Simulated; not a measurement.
Ionisation ladder of hafnium, from Hf to Hf21+. Each ion is in the ground configuration listed by NIST, and IE = E(next ion) - E(this ion). Method: Dirac Kohn-Sham, PBE, spin-unpolarised, spherical densities, finite nucleus; open shells fill j = l - 1/2 first; Fermi nuclear charge, rms radius 5.347 fm; computed with a radial shooting solver on a logarithmic mesh with Libxc functionals.

species           configuration  IE, Delta-SCF (eV)  <r> HOMO (bohr)  IE, NIST (eV)       kind  error (eV)
Hf            [Xe] 4f14 5d2 6s2               6.697             2.46          6.825       exp.      -0.129
Hf+           [Xe] 4f14 5d1 6s2              15.302             2.13          14.61     theory      +0.692
Hf2+              [Xe] 4f14 5d2              22.057             2.09          22.55     theory      -0.493
Hf3+              [Xe] 4f14 5d1              33.246             1.92          33.37  semi-emp.      -0.124
Hf4+                  [Xe] 4f14              68.754            0.675          68.37  semi-emp.      +0.384
Hf5+                  [Xe] 4f13              99.627            0.648             98     theory      +1.627
Hf6+     [Kr] 4d10 4f13 5s2 5p5              116.71            0.642            118     theory        -1.3
Hf7+     [Kr] 4d10 4f13 5s2 5p4              134.28            0.635            137     theory        -2.7
Hf8+     [Kr] 4d10 4f13 5s2 5p3              152.28            0.629            157     theory        -4.7
Hf9+     [Kr] 4d10 4f13 5s2 5p2              175.10            0.623            187     theory       -11.9
Hf10+    [Kr] 4d10 4f12 5s2 5p2              204.65            0.604            209     theory        -4.4
Hf11+    [Kr] 4d10 4f12 5s2 5p1              225.02            0.598            230     theory        -5.0
Hf12+        [Kr] 4d10 4f12 5s2              253.40            0.593            270     theory       -16.6
Hf13+        [Kr] 4d10 4f11 5s2              302.81            0.577            310     theory        -7.2
Hf14+        [Kr] 4d10 4f11 5s1              325.46            0.572            334     theory        -8.5
Hf15+            [Kr] 4d10 4f11              340.29            0.566            359     theory       -18.7
Hf16+            [Kr] 4d10 4f10              376.99            0.553            399     theory       -22.0
Hf17+             [Kr] 4d10 4f9              415.04            0.541            440     theory       -25.0
Hf18+             [Kr] 4d10 4f8              454.40            0.529            481     theory       -26.6
Hf19+             [Kr] 4d10 4f7              495.05            0.518            520     theory       -25.0
Hf20+             [Kr] 4d10 4f6              539.79            0.505            570     theory       -30.2
Hf21+             [Kr] 4d10 4f5              583.12            0.495            610     theory       -26.9

Reference values: NIST Atomic Spectra Database (exp. = measured, semi-emp. = semi-empirical, theory = theoretical value adopted there). The ionisation energy per charge of the ion left behind rises most, in proportion, at Hf4+ ([Xe] 4f14), from 8.311 to 13.751 eV. Against the entries that are not theoretical the mean signed error is -0.6 % and the largest -1.9 %. Spin polarisation and multiplet splitting are left out, so open shells lie too high by an amount that depends on their filling.

Beside tabulated values, note that spin-unpolarised runs miss the spin-polarisation part of the exchange energy of open shells.

Cost: 23 timed runs behind this took 0.13 to 0.2 s of wall time each (median 0.16 s), on one thread (processor not recorded).
